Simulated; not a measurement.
Relaxation path of C2H5AlO (intended: SMILES C=C[O][AlH2]) (every atom displaced at random, sigma 0.10 A). Calculation: PBE/def2-TZVP, restricted.

SMILES: [O](C=C)[AlH2]
```xyz
9

C     -1.9596    -0.4486     0.5298
C     -0.7815    -0.3080     0.0007
O      0.1374     0.6582     0.3794
Al     1.8107     0.7058    -0.3661
H     -2.1925     0.6123     0.8350
H     -2.3674    -1.2188     0.3418
H     -0.1815    -1.1880    -0.4067
H      2.5026    -0.8103    -1.1427
H      3.0318     1.9975    -0.1713
```
Charge 0, spin multiplicity 1.

Energy above the end point at the optimiser's evaluations (trial steps that it rejected included):

```csv
evaluation,kcal/mol
1,57.88
2,8.95
3,3.79
4,0.47
5,1.09
6,0.04
7,0.02
8,0.00
9,0.00
10,0.00
11,0.00
```

Distances along the way (Å):

```json
[
 {"evaluation": "1", "Al4–H8": "1.84", "Al4–H9": "1.79", "C1–H6": "0.89"},
 {"evaluation": "3", "Al4–H8": "1.57", "Al4–H9": "1.58", "C1–H6": "1.08"},
 {"evaluation": "5", "Al4–H8": "1.58", "Al4–H9": "1.58", "C1–H6": "1.09"},
 {"evaluation": "7", "Al4–H8": "1.59", "Al4–H9": "1.58", "C1–H6": "1.09"},
 {"evaluation": "9", "Al4–H8": "1.59", "Al4–H9": "1.58", "C1–H6": "1.09"},
 {"evaluation": "11", "Al4–H8": "1.59", "Al4–H9": "1.58", "C1–H6": "1.09"}
]
```

Outcome: the intended bonds are there; minimum (Cs). The multiplicity was held at 1; other spin states were not compared, and one may lie lower.
